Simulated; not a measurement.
Z-matrix (Å, degrees):
```
Si
N 1 1.739
Al 1 2.322 2 137.3
C 1 1.922 2 122.8 3 -69.7
H 1 1.487 2 106.6 3 161.3
C 2 1.259 1 125.5 3 72.0
O 3 1.688 1 167.9 2 80.8
H 4 1.089 1 123.0 2 -95.7
H 4 1.106 1 108.7 2 32.7
H 6 1.096 2 120.2 1 -179.0
H 6 1.102 2 124.3 1 1.3
H 7 0.956 3 124.2 1 -11.2
```

The species carries charge 0 and has multiplicity 1.

Q: List the r2SCAN/def2-TZVPP orbital energies in eV. (Estimate.)

A: The calculation gave: Occupied: -1790.86, -1517.21, -515.80, -385.04, -274.44, -272.43, -141.26, -110.70, -96.14, -96.12, -96.10, -71.04, -70.86, -70.79, -25.96, -23.48, -17.66, -15.87, -13.15, -13.00, -11.66, -10.88, -10.44, -9.17, -8.94, -8.40, -8.34, -7.11, -5.76, -5.25. Lowest empty: -1.98, -1.70, -1.06, 0.66, 1.08, 1.57, 1.96, 2.01.
